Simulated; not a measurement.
A geometry relaxed with PBE0-D3(BJ)/def2-TZVPD, charge -1, multiplicity 1:

```xyz
4

B     -0.9664     0.5405     0.0131
S      0.8196     0.6693    -0.0008
H     -1.3159    -0.6292     0.0052
H      1.4628    -0.5806    -0.0174
```

Task: Write the SMILES and the bond lengths and angles.

Result: `[BH-]S`
Bond lengths (Å): B1–S2 1.791, B1–H3 1.221, S2–H4 1.406. Bond angles (°): S2–B1–H3 110.8, B1–S2–H4 113.1.
